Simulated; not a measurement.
Excited configurations of U2+: one electron is placed in a higher orbital outside [Rn] 5f3. The ground configuration is [Rn] 5f4. All-electron calculation, Dirac Kohn-Sham, BLYP, spin-unpolarised, spherical densities, finite nucleus; open shells are shared between the two j in proportion to 2j + 1; Fermi nuclear charge, rms radius 5.8571 fm. Program: a radial shooting solver on a logarithmic mesh with Libxc functionals. Excitation = E - E(ground); binding = E(ion) - E, where the ion is the core of charge +3; n* = 3/sqrt(2 binding) in atomic units, and the quantum defect is n - n*. Eigenvalue and <r> are those of j = l + 1/2.

outer orbital  excitation (eV)  binding (eV)     n*  quantum defect  eigenvalue (eV)  <r> (bohr)
6d                       0.955        18.092  2.602           3.398          -13.860       2.828
6f                      11.383         7.664  3.997           2.003           -5.968       5.971
7s                       0.217        18.830  2.550           4.450          -15.704       3.487
7p                       5.111        13.937  2.964           4.036          -11.025       4.472
7d                      10.237         8.810  3.728           3.272           -7.250       6.268
7f                      13.854         5.193  4.856           2.144           -4.236       10.12

The Delta-SCF ionisation energy is 19.047 eV (NIST Atomic Spectra Database: 19.8 eV, measured). Self-interaction in the functional shifts the binding energies and quantum defects, so they are the method's values and not measured ones. Spin polarisation and multiplet splitting are left out, so open shells lie too high by an amount that depends on their filling. Sharing an open shell by 2j + 1 raises it above the true ground level by a part of the spin-orbit splitting, which enters the differences from NIST.

Beside tabulated values, note that spin-unpolarised runs miss the spin-polarisation part of the exchange energy of open shells.

Timing: 8 timed runs behind this took 0.29 to 0.48 s of wall time each (median 0.33 s), on one thread (processor not recorded).
